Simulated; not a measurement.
The berkelium ion Bk63+, configuration [Ar] 3d10 4s2 4p4.

All-electron calculation, non-relativistic Kohn-Sham, TPSS, spin-polarised, spherical densities, point nucleus; open shells are filled with parallel spins first (spin-orbit coupling, left out, can overturn this in heavy ions); meta-GGA in the generalised Kohn-Sham scheme; relativity is left out, which matters for an element this heavy. Program: a radial shooting solver on a logarithmic mesh with Libxc functionals.

Energy parts (eV):
total: -700505.60
kinetic: 700453.12
electron-nucleus: -1508393.76
Hartree: 116137.60
exchange-correlation: -8702.55

Orbitals (lengths in bohr, moments of r in powers of bohr; r(90%) holds 90 % of the orbital's charge):
| orbital | occ. | eigenvalue (eV) | r(90%) | <r^2> | <r^4> |
|---|---|---|---|---|---|
| 1s up | 1 | -116013.3 | 0.0277 | 0.0003242 | 2.645e-07 |
| 1s down | 1 | -116010.4 | 0.0277 | 0.0003242 | 2.645e-07 |
| 2s up | 1 | -23445.55 | 0.0994 | 0.004939 | 0.00004065 |
| 2s down | 1 | -23444.45 | 0.0994 | 0.004939 | 0.00004064 |
| 2p up | 3 | -22851.24 | 0.0882 | 0.003621 | 0.00002510 |
| 2p down | 3 | -22848.97 | 0.0882 | 0.003621 | 0.00002510 |
| 3s up | 1 | -8618.242 | 0.229 | 0.02833 | 0.001171 |
| 3s down | 1 | -8616.516 | 0.229 | 0.02831 | 0.001169 |
| 3p up | 3 | -8338.332 | 0.221 | 0.02568 | 0.001001 |
| 3p down | 3 | -8335.864 | 0.221 | 0.02567 | 0.0009997 |
| 3d up | 5 | -7830.355 | 0.197 | 0.01920 | 0.0006179 |
| 3d down | 5 | -7827.763 | 0.197 | 0.01919 | 0.0006172 |
| 4s up | 1 | -4362.714 | 0.424 | 0.1022 | 0.01428 |
| 4s down | 1 | -4348.655 | 0.424 | 0.1023 | 0.01432 |
| 4p up | 3 | -4233.571 | 0.420 | 0.09919 | 0.01366 |
| 4p down | 1 | -4219.842 | 0.421 | 0.09928 | 0.01370 |

The highest occupied level is 4p down at -4219.8 eV. For comparison, the ionisation energy in NIST's Atomic Spectra Database is 4365 eV (theoretical). In exact Kohn-Sham theory the highest level is minus the ionisation energy, but local and semilocal functionals leave it too shallow, through self-interaction and a potential that decays too fast; potentials with the right tail come closer. Spin moment in Bohr magnetons: 2. The spin density at the nucleus is 3.894 e/bohr^3 (1s -3.731, 2s 1.668, 3s 3.189, 4s 2.767). Summed over all electrons, <r^2> = 1.036 bohr^2, which gives a Langevin (diamagnetic) susceptibility term of -0.821 x 10^-6 cm^3/mol.

Run time: the run behind this took 0.16 s of wall time on one thread (processor not recorded).
